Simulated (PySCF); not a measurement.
C₅H₃F₂O₂ (charge -1).
SMILES with atom numbers: `[O-:1][C:2]1=[CH:3][O:4][C:5]([F:6])([F:7])[CH:8]=[CH:9]1`

Geometry (GFN2-xTB, Å), atoms numbered from 1 in this order:
```xyz
12
C5H3F2O2 angstrom
O      2.7774    0.3089    0.2606
C      1.5446    0.0701    0.1301
C      0.9861   -1.1673   -0.0836
O     -0.4050   -1.4255   -0.2315
C     -1.2649   -0.4294   -0.1628
F     -2.2635   -0.7527    0.7999
F     -2.0921   -0.4584   -1.3225
C     -0.7648    0.9329    0.0661
C      0.5485    1.1523    0.2000
H      1.5332   -2.0889   -0.1643
H     -1.5210    1.7033    0.1134
H      0.9225    2.1540    0.3686
```

Definitions: NICS(0) = −σiso at the ring centroid; NICS(1) = −σiso and NICS(1)zz = −σzz at ±1 Å along the ring normal z. Level: GIAO PBE0/pcSseg-1 (PySCF, non-relativistic, gas phase) on the GFN2-xTB geometry, one conformer.

Ring bond lengths (Å), with Mayer bond orders in brackets: C2–C3 1.374 (1.46), C3–O4 1.423 (0.83), O4–C5 1.318 (1.15), C5–C8 1.469 (1.09), C8–C9 1.338 (1.69), C9–C2 1.472 (1.05).

**Question.** Give the NICS values of each ring in ppm.

**Answer.** 
| ring | type | NICS(0) | NICS(1), two faces | NICS(1)zz, two faces | rms pucker (Å) | centre to ring atoms, mean (Å) |
| --- | --- | --- | --- | --- | --- | --- |
| C2–C3–O4–C5–C8–C9 | 6-membered ring with O; formal bonds 2 double, 4 single | -2.5 | -3.5 / -3.5 | -4.2 / -4.2 | 0.00 | 1.40 |

**Question.** What can be read from them?

**Answer.** 
- C2–C3–O4–C5–C8–C9: mean NICS(1)zz -4.2 ppm, shielded. C5 has four or more neighbours; no verdict on aromaticity is drawn.

**Question.** How shielded are the nuclei of the rings and their hydrogens (means over atoms taken as equivalent)?

**Answer.** 
```csv
atoms,environment,σ isotropic (ppm)
C2,vinylic carbon bearing oxygen,33.5
C3,"carbon bonded to C, O and H",61.8
O4,cyclic ether oxygen,183.7
C5,CF2 carbon,50.5
C8,alkene CH carbon,75.1
C9,alkene CH carbon,33.4
H10,hydrogen on carbon,25.48
H11,vinylic hydrogen,26.48
H12,vinylic hydrogen,25.38
```

Time: 2.0 min wall, 78 s CPU (grids of density and orbitals included); peak memory 0.82 GiB. Hardware: one thread of an Intel Xeon at 2.50 GHz, no GPU, shared host with 64 logical CPUs at a one-minute load of 55. This is the whole shielding run at PBE0/pcSseg-1, SCF included.
